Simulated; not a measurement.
Reaction (cleavage of the Al–B bond): `OC[BH][AlH2]` + `[OH][AlH2]` → `[AlH2][O][AlH2]` + `BCO`

Calculated with an electronic-structure code (gas phase, PBE0-D4/def2-TZVP geometries, no zero-point term in ΔE). CCSD(T)/CBS adds triple-zeta CCSD(T) − MP2 to the extrapolated MP2 energy (def2 sets, frozen cores). This one scheme is used for every species. DFT in def2-TZVPP. HSE06 is defined as in plane-wave codes. One conformer a species, not always the lowest. Close contacts that the SMILES don't draw, and that count in the energies: O···B 1.68 Å in `BCO`.

Question: Is it downhill or uphill in electronic energy at CCSD(T)/CBS, and by how much? (Best estimate.)

Answer: The calculation gave: Downhill: ΔE = -46.9 kcal/mol.

Question: What do these levels give: PBE-D4, revPBE-D4, HSE06-D4, CAM-B3LYP, HF/def2-SVP, MP2/def2-SVP? (An estimate is asked.)

Answer: Computed: PBE-D4 -43.4, revPBE-D4 -42.7, HSE06-D4 -43.8, CAM-B3LYP -47.8, HF/def2-SVP -45.8, MP2/def2-SVP -54.0 kcal/mol.

Largest T1 diagnostic among the species: 0.013.

In def2-TZVPP, CCSD(T) changes the Hartree–Fock value by −3.8 kcal/mol (the triples alone add −0.8 kcal/mol) and MP2 changes it by −7.0 kcal/mol. Leaving LDA and LC-ωPBE aside and taking each functional with its dispersion term where it has one, the values, not all of them listed here, spread over 5.6 kcal/mol, from B2PLYP to revPBE-D4. LDA lies −2.7 kcal/mol from PBE without D4. At CCSD(T), def2-SVP lies −4.0 kcal/mol from the extrapolated value and def2-TZVPP −1.2 kcal/mol.

Wall times of runs on species here (5 to 10 atoms): CCSD(T)/def2-SVP single point (4 runs), 0.51 to 3.4 s each; PBE-D4/def2-TZVPP single point (4 runs), 0.7 to 3.2 s each; PBE0-D4/def2-TZVP relaxation (4 runs), 2.9 s to 1.7 min each; PBE0-D4/def2-TZVP vibrational analysis (4 runs), 22 s to 2.5 min each. They ran on 2 threads of Arm Neoverse V1 or Arm Neoverse V2 (where recorded). Some hosts were shared, so the times are rough. The program was a development build.
